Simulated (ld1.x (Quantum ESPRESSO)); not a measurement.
**An all-electron radial function and its pseudo partner (plutonium)**

Columns: radius, all-electron u(r) and pseudo u(r) of the 5f shell (level -15.22 eV) of plutonium in the configuration [Xe] 4f14 5d10 5f6 6s2 6p6 6d0 7s0 7p0; Wu–Cohen, scalar-relativistic, TM scheme, ld1.x (Quantum ESPRESSO) 7.5.

| r (bohr) | all-electron | pseudo |
| --- | --- | --- |
| 0.138 | 0.3037 | -0.0032 |
| 0.275 | 0.4056 | -0.0449 |
| 0.413 | 0.0184 | -0.1825 |
| 0.550 | -0.4083 | -0.4183 |
| 0.688 | -0.7031 | -0.6809 |
| 0.825 | -0.8534 | -0.8713 |
| 0.963 | -0.9023 | -0.9483 |
| 1.100 | -0.8897 | -0.9315 |
| 1.238 | -0.8440 | -0.8667 |
| 1.375 | -0.7833 | -0.7907 |
| 1.513 | -0.7167 | -0.7178 |
| 1.650 | -0.6508 | -0.6509 |
| 1.788 | -0.5875 | -0.5875 |
| 1.925 | -0.5291 | -0.5291 |
| 2.062 | -0.4754 | -0.4754 |
| 2.200 | -0.4263 | -0.4263 |
| 2.338 | -0.3817 | -0.3817 |
| 2.475 | -0.3417 | -0.3417 |
| 2.613 | -0.3053 | -0.3053 |
| 2.750 | -0.2729 | -0.2729 |
| 2.888 | -0.2436 | -0.2436 |
| 3.025 | -0.2176 | -0.2176 |
| 3.162 | -0.1945 | -0.1945 |
| 3.300 | -0.1738 | -0.1738 |
| 3.438 | -0.1554 | -0.1554 |
| 3.575 | -0.1391 | -0.1391 |

**Question.** How many radial nodes do the two functions have?

**Answer.** The all-electron 5f function has n − l − 1 = 1; the pseudo-wave has 0, since the states of the same l below it are removed with the core.

**Question.** At about which radius was the pseudo-wave matched?

**Answer.** 1.75 bohr, where the columns begin to agree (steps of 0.14 bohr).

**Question.** Is the pseudo-wave norm-conserving?

**Answer.** Yes: the TM scheme keeps the norm inside the radius equal to the all-electron one, which fixes the energy derivative of the logarithmic derivative at the level.

Time and hardware: the calculation behind this needed 3.3 s on one thread (processor not recorded).
